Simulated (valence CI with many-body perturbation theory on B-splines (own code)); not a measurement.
# Ac7+: electric-dipole lines

Computed by configuration interaction combined with many-body perturbation theory (CI+MBPT): four valence electrons over a frozen Dirac-Fock core [Xe] 4f14 5d10, a basis of 11 s, 11 p, 10 d, 8 f, 5 g, 2 h functions for each j, with the one-electron correlation potential Σ1, the two-electron term Σ2, the three-electron term Σ3, Breit, model QED; selected CI, second order for the rest, scaled by the run's own slope (own B-spline code, finite nucleus).

No measured levels were compared; by estimate levels hold to about 250 cm⁻¹ or 0.2 % of their energy and the worst to 1 %, as in measured heavy ions of charge 2 to 7; those with d or f electrons hold less well. Among the levels kept, up to 270 cm⁻¹ of a level comes from second order outside the variational space, and about a tenth of that is noise between levels of different J, which matters for small intervals. The list stops below the first excitations out of the core.

Lines 351 to 400 of 538 in falling wavelength, among levels below 416830 cm⁻¹, chosen from the strongest by gf and those to the six lowest levels. Wavelengths and rates use the calculated energies, so an error of 500 cm⁻¹ moves a line at 56.72 nm by 0.28 % and its rate by three times that or more. Electric multipoles are in the length gauge, E1 and E2 with the static RPA response of the core. Weak lines are less certain than strong ones. Lines between different terms over intervals too small for the method are left out, as are lines whose strength nearly cancels. Where a level lies close to another of its J and parity, the split of strength between their lines is uncertain. The highest levels of a list are the least certain.

Levels are named by their leading jj configuration (3d3/2^4 stands for four electrons in 3d with j = 3/2), which in mixed levels can hold well under half, so a name can repeat and another be missing. Letters in brackets count levels of one name in rising energy.

```tsv
λ vac (nm)	Upper	Lower	A (s⁻¹)	log gf	Branch %
56.72	(6s 6p3/2^3) J=2	(5f5/2 6s^2 6p1/2) J=3	1.91e+05	-4.34	0.0
56.66	(5f5/2 6s 6p1/2 6p3/2) J=3 [a]	(5f7/2 6s^2 6p1/2) J=3	5.44e+07	-1.74	2.9
55.88	(5f7/2 6s 6p1/2 6p3/2) J=5 [a]	(5f7/2 6s^2 6p1/2) J=4	1.30e+07	-2.17	15.6
54.72	(6s 6p3/2^3) J=1	(5f5/2 6s^2 6p1/2) J=2	5.68e+07	-2.12	0.1
54.57	(6s 6p1/2 6p3/2^2) J=2 [a]	(6s^2 6p1/2 6p3/2) J=2	9.56e+05	-3.67	1.0
54.56	(5f5/2 5f7/2 6s^2) J=2	(6s 6p1/2^2 6p3/2) J=1	2.41e+07	-2.27	4.4
54.50	(5f5/2 6s 6p1/2^2) J=2	(6s^2 6p3/2^2) J=2	4.73e+06	-2.98	0.4
54.31	(5f7/2 6s 6p1/2 6p3/2) J=3 [a]	(5f7/2 6s^2 6p1/2) J=4	1.68e+07	-2.28	1.9
54.08	(5f5/2 6s 6p1/2 6p3/2) J=3 [a]	(5f5/2 6s^2 6p1/2) J=3	2.52e+08	-1.11	13.4
54.08	(5f5/2 6s 6p1/2 6p3/2) J=4 [b]	(5f7/2 6s^2 6p1/2) J=4	2.10e+08	-1.08	33.5
53.97	(5f7/2 6s 6p1/2 6p3/2) J=3 [a]	(5f5/2 6s^2 6p1/2) J=2	2.18e+07	-2.18	2.5
53.82	(5f5/2 6s 6p1/2^2) J=3	(6s^2 6p3/2^2) J=2	3.28e+07	-2.00	2.9
53.80	(6s^2 6p1/2 6d3/2) J=2	(6s^2 6p1/2 6p3/2) J=2	4.20e+08	-1.04	54.9
53.78	(5f5/2 6s 6p1/2 6p3/2) J=4 [a]	(5f5/2 6s^2 6p1/2) J=3	6.31e+06	-2.61	3.7
53.62	(5f5/2^2 6s^2) J=0	(6s 6p1/2^2 6p3/2) J=1	1.12e+08	-2.32	28.4
53.62	(5f7/2 6s 6p1/2 6p3/2) J=3 [a]	(5f7/2 6s^2 6p1/2) J=3	3.01e+08	-1.04	34.6
53.40	(5f5/2 6s 6p1/2 6p3/2) J=5	(5f7/2 6s^2 6p1/2) J=4	1.45e+07	-2.17	3.1
53.34	(5f5/2 6s 6p1/2 6p3/2) J=2 [a]	(5f5/2 6s^2 6p1/2) J=3	1.47e+08	-1.50	6.6
52.68	(6s 6p1/2 6p3/2^2) J=2 [a]	(6s^2 6p1/2 6p3/2) J=1	7.24e+06	-2.82	7.6
52.24	(6s^2 6p1/2 7p3/2) J=1	(6s 6p1/2^2 6p3/2) J=1	1.12e+08	-1.86	1.6
52.18	(6s^2 6p1/2 7s) J=1	(6s^2 6p3/2^2) J=2	2.10e+06	-3.59	0.0
52.11	(6s^2 6p1/2 7p3/2) J=2	(6s 6p1/2^2 6p3/2) J=1	5.49e+08	-0.95	8.8
51.96	(6s^2 6p1/2 6d3/2) J=2	(6s^2 6p1/2 6p3/2) J=1	3.85e+07	-2.11	5.0
51.65	(5f7/2 6s 6p1/2 6p3/2) J=2 [a]	(5f5/2 6s^2 6p1/2) J=2	1.80e+08	-1.44	10.4
51.39	(5f5/2 6s 6p1/2 6p3/2) J=3 [b]	(5f7/2 6s^2 6p1/2) J=3	3.37e+08	-1.03	17.2
51.33	(5f7/2 6s 6p1/2 6p3/2) J=2 [a]	(5f7/2 6s^2 6p1/2) J=3	3.66e+07	-2.14	2.1
51.33	(5f7/2 6s 6p1/2 6p3/2) J=4 [a]	(5f7/2 6s^2 6p1/2) J=4	2.41e+08	-1.07	38.2
51.30	(6s 6p1/2 6p3/2^2) J=3	(6s^2 6p1/2 6p3/2) J=2	4.21e+08	-0.93	55.0
51.30	(5f7/2 6s 6p1/2 6p3/2) J=3 [a]	(5f5/2 6s^2 6p1/2) J=3	4.42e+08	-0.91	50.8
51.16	(6s 6p1/2^2 6d5/2) J=2	(6s 6p1/2^2 6p3/2) J=1	1.53e+09	-0.52	17.9
51.09	(5f5/2 6s 6p1/2 6p3/2) J=4 [b]	(5f5/2 6s^2 6p1/2) J=3	7.04e+06	-2.61	1.1
50.87	(5f5/2 6s 6p1/2 6p3/2) J=2 [b]	(5f5/2 6s^2 6p1/2) J=2	8.93e+08	-0.76	20.2
50.86	(6s^2 6p3/2 6d5/2) J=2	(6s^2 6p3/2^2) J=2	5.20e+08	-1.00	51.9
50.71	(5f7/2 6s 6p1/2 6p3/2) J=4 [a]	(5f7/2 6s^2 6p1/2) J=3	3.90e+07	-1.87	6.2
50.64	(6s 6p1/2^2 6d3/2) J=1	(6s 6p1/2^2 6p3/2) J=2	3.69e+08	-1.37	12.3
50.56	(5f5/2 6s 6p1/2 6p3/2) J=2 [b]	(5f7/2 6s^2 6p1/2) J=3	3.58e+07	-2.16	0.8
50.47	(5f5/2 6s 6p1/2 6p3/2) J=3 [c]	(5f7/2 6s^2 6p1/2) J=4	4.87e+08	-0.89	7.7
50.14	(6s 6p1/2^2 6d3/2) J=2	(6s 6p1/2^2 6p3/2) J=2	1.30e+09	-0.61	50.9
49.87	(5f5/2 6s 6p1/2 6p3/2) J=3 [c]	(5f7/2 6s^2 6p1/2) J=3	1.60e+08	-1.38	2.5
49.85	(5f5/2 6s 6p1/2 6p3/2) J=4 [c]	(5f7/2 6s^2 6p1/2) J=4	5.00e+08	-0.78	24.1
49.80	(6s^2 6p3/2 6d3/2) J=2	(6s^2 6p3/2^2) J=2	2.19e+07	-2.39	0.0
49.52	(5f7/2 6s 6p1/2^2) J=3	(6s^2 6p3/2^2) J=2	9.23e+08	-0.62	7.6
49.26	(5f5/2 6s 6p1/2 6p3/2) J=4 [c]	(5f7/2 6s^2 6p1/2) J=3	1.09e+08	-1.45	5.2
49.26	(5f5/2 6s 6p1/2 6p3/2) J=3 [b]	(5f5/2 6s^2 6p1/2) J=3	1.30e+06	-3.48	0.1
49.24	(6s^2 6p3/2 6d3/2) J=1	(6s^2 6p3/2^2) J=2	2.46e+08	-1.57	0.6
49.21	(5f7/2 6s 6p1/2 6p3/2) J=2 [a]	(5f5/2 6s^2 6p1/2) J=3	3.28e+08	-1.23	19.0
49.17	(6s^2 6p3/2 6d3/2) J=3	(6s^2 6p3/2^2) J=2	4.14e+08	-0.98	1.6
49.01	(5f7/2 6s 6p1/2 6p3/2) J=5 [b]	(5f7/2 6s^2 6p1/2) J=4	3.22e+08	-0.89	45.3
48.83	(5f5/2 5f7/2 6s^2) J=2	(6s 6p1/2^2 6p3/2) J=2	5.74e+07	-1.99	10.4
48.80	(6s^2 6p1/2 6d3/2) J=1	(6s^2 6p1/2 6p3/2) J=2	3.63e+08	-1.41	0.8
```

Cost: the calculation behind this took 5.6 min of wall time on one thread of Intel Xeon at 2.3 GHz. The host was shared with other jobs.
